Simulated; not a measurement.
Results of a calculation; reference values are marked as such.
Neutral francium inside a hard spherical wall (all orbitals vanish at R), configuration held at [Rn] 7s1 and not refilled when levels cross. Level of theory: scalar-relativistic Kohn-Sham, PBE, spin-unpolarised, spherical densities, point nucleus (a radial shooting solver on a logarithmic mesh with Libxc functionals). Eigenvalues in eV, with the zero of energy where the potential of the charges vanishes at infinity; a dash marks a level that is unbound or too diffuse for the functional's potential to be trusted. A positive occupied level is held by the wall or, in an anion where self-interaction has pushed it up, behind a barrier. The pressure on the wall is -dE/dV.

R (bohr) = free: E (hartree) -24258.6004; kinetic (hartree) 27953.886; e(5d) -57.620; e(6s) -28.456; e(6p) -12.208; e(7s) -2.169; e(7p, empty) -0.605; e(6d, empty) -; pressure (GPa) 0
R (bohr) = 20: E (hartree) -24258.6004; kinetic (hartree) 27953.887; e(5d) -57.619; e(6s) -28.455; e(6p) -12.207; e(7s) -2.169; e(7p, empty) -0.592; e(6d, empty) -0.206; pressure (GPa) < 0.0001
R (bohr) = 15: E (hartree) -24258.6001; kinetic (hartree) 27953.889; e(5d) -57.593; e(6s) -28.429; e(6p) -12.182; e(7s) -2.148; e(7p, empty) -0.483; e(6d, empty) -0.131; pressure (GPa) 0.00170
R (bohr) = 12: E (hartree) -24258.5984; kinetic (hartree) 27953.902; e(5d) -57.475; e(6s) -28.312; e(6p) -12.069; e(7s) -2.040; e(7p, empty) -0.147; e(6d, empty) 0.070; pressure (GPa) 0.0217
R (bohr) = 10: E (hartree) -24258.5928; kinetic (hartree) 27953.934; e(5d) -57.242; e(6s) -28.083; e(6p) -11.849; e(7s) -1.766; e(7p, empty) 0.519; e(6d, empty) 0.427; pressure (GPa) 0.120
R (bohr) = 6: E (hartree) -24258.4634; kinetic (hartree) 27954.500; e(5d) -55.363; e(6s) -26.337; e(6p) -10.234; e(7s) 2.324; e(7p, empty) 8.036; e(6d, empty) 3.562; pressure (GPa) 7.67
R (bohr) = 5: E (hartree) -24258.2471; kinetic (hartree) 27955.471; e(5d) -53.318; e(6s) -24.614; e(6p) -8.572; e(7s) 7.527; e(7p, empty) 16.092; e(6d, empty) 6.729; pressure (GPa) 34.5
R (bohr) = 4: E (hartree) -24257.4670; kinetic (hartree) 27958.868; e(5d) -48.022; e(6s) -20.331; e(6p) -3.894; e(7s) 21.983; e(7p, empty) 35.936; e(6d, empty) 14.861; pressure (GPa) 214
R (bohr) = 3: E (hartree) -24253.8020; kinetic (hartree) 27973.184; e(5d) -33.971; e(6s) -7.386; e(6p) 12.517; e(7s) 69.870; e(7p, empty) 94.848; e(6d, empty) 41.007; pressure (GPa) 2010
R (bohr) = 2: E (hartree) -24227.2787; kinetic (hartree) 28066.400; e(5d) 14.114; e(6s) 62.325; e(6p) 102.45; e(7s) 284.84; e(7p, empty) 338.28; e(6d, empty) 162.95; pressure (GPa) 40700

Run times: 10 timed runs behind this needed 0.27 to 0.33 s of wall time each (median 0.29 s), on one thread (processor not recorded).
